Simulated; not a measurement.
Problem. The table gives one normalised radial function P(r) = r R(r) of Np73+ in [Ar] 3d2 (r in bohr). Calculated with a radial shooting solver on a logarithmic mesh with Libxc functionals: non-relativistic Kohn-Sham, LB94 model potential, spin-polarised, spherical densities, point nucleus; open shells are filled with parallel spins first (spin-orbit coupling, left out, can overturn this in heavy ions); relativity is left out, which matters for an element this heavy.

r	P
0.001287	0.0001
0.001787	0.0003
0.002461	0.0007
0.003417	0.0019
0.004743	0.0048
0.006584	0.0122
0.00914	0.0302
0.01259	0.0711
0.01747	0.1642
0.02426	0.3588
0.03367	0.7273
0.04674	1.3314
0.06489	2.1205
0.08936	2.7805
0.124	2.8513
0.1722	2.0721
0.239	0.9360
0.3318	0.2179
0.457	0.0216

Which n and l does it have? It may be an empty orbital.

Solution. n = 3, l = 2: the number of nodes gives n - l - 1 = 0, the rise at small r (about r^(l+1)) gives l, and the extent must fit the shell. The curve is that of 3d down; the table hardly tells the two spins apart. 3d down (empty): eigenvalue -9009.6 eV, 0 radial nodes, <r> = 0.129 bohr, 90 % of the charge inside 0.195 bohr.

Run time: the run behind this took 0.19 s of wall time on one thread (processor not recorded).
